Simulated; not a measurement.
Reactions of C2H9GaSi, SMILES `CC[SiH2][GaH2]`.

Computed with an electronic-structure code on PBE0-D4/def2-TZVP structures; ΔE is electronic, products minus reactants. CCSD(T)/CBS adds triple-zeta CCSD(T) − MP2 to the extrapolated MP2 energy (def2 sets, frozen cores). This one scheme is used for every species, atoms too. For atomizations the MP2-based limit and the directly extrapolated one differ by several kJ/mol either way, and by 10 to 25 for some Ge, Se and Sn compounds, so smaller differences from it don't rank the levels. Functionals use def2-TZVPP. Open shells (•) are unrestricted, without spin–orbit coupling. Spin–orbit coupling would lower the free atoms: a little for C, Si; clearly for Ga. Elements past krypton have def2 core potentials. For Br, Ga, Sn outer-core shells are correlated without core-valence functions, so the limit isn't a true one: a few kJ/mol of doubt a bond, and 10 to 20 or more in all where bonds break to atoms. Scalar relativity is left out up to krypton. Each species was taken in one conformer, which may not be the lowest. Close contacts that the SMILES don't draw, and that count in the energies: Ga···O 2.19 Å in `OP[SiH2][GaH2]`; Ga···F 2.23 Å in `FC(F)[O][GaH2]`.

```json
{"reaction": "`CC[SiH2][GaH2]` + `C=[CH][AlH][CH3]` → `[CH3][AlH][SiH2][GaH2]` + `C=CCC`", "HF/CBS(def2) (kJ/mol)": "7", "ωB97X-V (kJ/mol)": "3", "ωB97M-V (kJ/mol)": "11"}
{"reaction": "`CC[SiH2][GaH2]` + `C[SiH2]N` → `N[SiH2][CH2][GaH2]` + `CC[SiH3]`", "HF/CBS(def2) (kJ/mol)": "7", "ωB97X-V (kJ/mol)": "11", "ωB97M-V (kJ/mol)": "10"}
{"reaction": "`CC[SiH2][GaH2]` + `CCC(N)=O` → `[SiH3][GaH2]` + `CCCCC(N)=O`", "HF/CBS(def2) (kJ/mol)": "20", "ωB97X-V (kJ/mol)": "25", "ωB97M-V (kJ/mol)": "28"}
{"reaction": "`CC[SiH2][GaH2]` + `NBN` → `CCNBN` + `[SiH3][GaH2]`", "HF/CBS(def2) (kJ/mol)": "44", "ωB97X-V (kJ/mol)": "51", "ωB97M-V (kJ/mol)": "56"}
{"reaction": "`CC[SiH2][GaH2]` + `O[SiH2]PO` → `CC[SiH2]O` + `OP[SiH2][GaH2]`", "HF/CBS(def2) (kJ/mol)": "-31", "ωB97X-V (kJ/mol)": "-42", "ωB97M-V (kJ/mol)": "-46"}
{"reaction": "`CC[SiH2][GaH2]` + `N[SiH2][AlH2]` → `CN[SiH2][AlH2]` + `C[SiH2][GaH2]`", "HF/CBS(def2) (kJ/mol)": "31", "ωB97X-V (kJ/mol)": "34", "ωB97M-V (kJ/mol)": "35"}
{"reaction": "`CC[SiH2][GaH2]` + H₂ → `C[SiH2][GaH2]` + CH₄", "HF/CBS(def2) (kJ/mol)": "-98", "ωB97X-V (kJ/mol)": "-78", "ωB97M-V (kJ/mol)": "-79"}
{"reaction": "`CC[SiH2][GaH2]` + `OC(F)F` → `FC(F)[O][GaH2]` + `CC[SiH3]`", "HF/CBS(def2) (kJ/mol)": "-72", "ωB97X-V (kJ/mol)": "-67", "ωB97M-V (kJ/mol)": "-67"}
{"reaction": "`CC[SiH2][GaH2]` → 2 C• + Ga• + 9 H• + Si•", "HF/CBS(def2) (kJ/mol)": "3219", "ωB97X-V (kJ/mol)": "4243", "ωB97M-V (kJ/mol)": "4222"}
{"reaction": "`CC[SiH2][GaH2]` + `[Br][SnH3]` → `CC[SiH2]Br` + `[GaH2][SnH3]`", "HF/CBS(def2) (kJ/mol)": "-33", "ωB97X-V (kJ/mol)": "-33", "ωB97M-V (kJ/mol)": "-38"}
```

Problem. Give the CCSD(T)/CBS values in the same order. (Best estimate.)

Solution. The calculation gave: 3, 7, 27, 57, -45, 37, -76, -63, 4228, -36 kJ/mol.

Largest T1 diagnostic: 0.014, for `OP[SiH2][GaH2]`.

Wall times of runs on species here (2 to 18 atoms): PBE0-D4/def2-TZVPP single point (25 runs), 0.05 to 14 s each on 2 to 4 threads, plus one NVIDIA H100 GPU for one of the runs; wB97X-V/def2-TZVPP single point (25 runs), 0.15 to 14 s each on 2 to 4 threads, plus one NVIDIA H100 GPU for one of the runs; B97M-V/def2-TZVPP single point (23 runs), 0.15 to 16 s each on 2 to 4 threads, plus one NVIDIA H100 GPU for one of the runs; PBE0-D4/def2-TZVP relaxation (25 runs), 0.15 s to 3.5 min each on 2 to 4 threads, plus one NVIDIA H100 GPU for 2 of the runs; CCSD(T)/def2-TZVPP single point (25 runs), 0.1 s to 3.3 min each on 2 to 4 threads, plus one NVIDIA H100 GPU for 2 of the runs; PBE0-D4/def2-TZVP vibrational analysis (22 runs), 0.15 s to 3 min each on 2 to 4 threads, plus one NVIDIA H100 GPU for one of the runs. They ran on various AMD EPYC, Arm Neoverse and Intel Xeon processors (where recorded). Some hosts and some GPUs were shared with other jobs. The program was a development build.
